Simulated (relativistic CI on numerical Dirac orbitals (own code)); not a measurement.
**One change at a time: Cf⁸⁹⁺**

Base calculation: Dirac-Coulomb-Breit CI, KLI orbitals optimised for each configuration, model QED, unscaled Slater integrals.

CI space (outside the closed core 1s2): 2s2 2p5, 2s 2p6, 2s2 2p4 3s, 2s2 2p4 3p, 2s2 2p4 3d, 2p6 3s, 2p6 3p, 2p6 3d, 2s 2p5 3s, 2s 2p5 3p, 2s 2p5 3d, 2s2 2p4 4s, 2s2 2p4 4p, 2s2 2p4 4d, 2s2 2p4 4f, 2s2 2p3 3s2. Levels of other configurations are missing.

Variants: (1) valence Slater integrals scaled by 0.9. Shifts of the energy above 2s2 2p5 2P°_3/2, in eV, for the lowest level and the first level of each name with at least 55 % of one term (blank where a level changes its place among those of its configuration and J or its character, or is not in the variant):

```tsv
Level	Base	Δ(1)
2s2 2p5 2P°_3/2	0.0	0.0
2s2 2p5 2P°_1/2	5379.9	+0.3
2s 2p6 2S_1/2	6145.0	+0.3
2s2 2p4 3s 4P_5/2	14685.3	+1.6
2s2 2p4 3s 2P_3/2	14702.0	0.0
2s2 2p4 3s 2S_1/2	14786.7	-6.2
2s2 2p4 3p 2P°_1/2	14999.9	-4.6
2s2 2p4 3p 4D°_7/2	16441.3	+1.7
2s2 2p4 3d 2D_3/2	16748.6	-6.0
2s2 2p4 3d 4F_9/2	16971.9	+2.2
2s2 2p4 3d 2P_1/2	16993.6	+0.6
2s2 2p4 3s 4P_3/2	20096.5	+3.4
2s2 2p4 3s 2P_1/2	20110.7	+1.9
2s2 2p4 3s 2D_5/2	20113.0	-0.4
2s2 2p4 3s 2D_3/2	20124.5	-1.1
2s 2p5 3s 4P°_5/2	20752.7	+6.4
2s 2p5 3s 2P°_3/2	20797.7	+2.2
2s 2p5 3s 2P°_1/2	20896.8	-6.8
2s 2p5 3p 2D_3/2	21109.2	-6.5
2s2 2p4 4s 4P_5/2	21490.9	+1.1
2s2 2p4 4s 2P_3/2	21497.1	+0.5
2s2 2p4 4s 2S_1/2	21589.8	-6.5
```

At this charge energies of transitions that change n are usually good to better than 1 %, and those within a shell (Δn = 0) to a few per cent.

Ionisation energy from the two ground configurations alone: base 29472.7 eV. The NIST ASD value (theoretical) is 29500 eV.

LS names give the leading component of a level, which can be under half, so a name can repeat, a term be missing and a line seem to break the LS rules.

Time and hardware: two timed runs behind this needed 0.84 s of wall time each, on one thread (processor not recorded).
